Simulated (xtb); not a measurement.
xtb input:

```bash
xtb mol.xyz --gfn 1 --sp --chrg 0 --uhf 1
```
mol.xyz:
```
5

N     -1.07507719     0.23822819     0.43303185
C      0.23242619     0.27986572    -0.02358309
O      0.90154781    -0.66954360    -0.33390847
H     -1.71882519     0.69123646    -0.22418744
H      0.63742601     1.31832075     0.00573087
```

Predict the final energy.

-10.98077 Eh (GFN1-xTB).
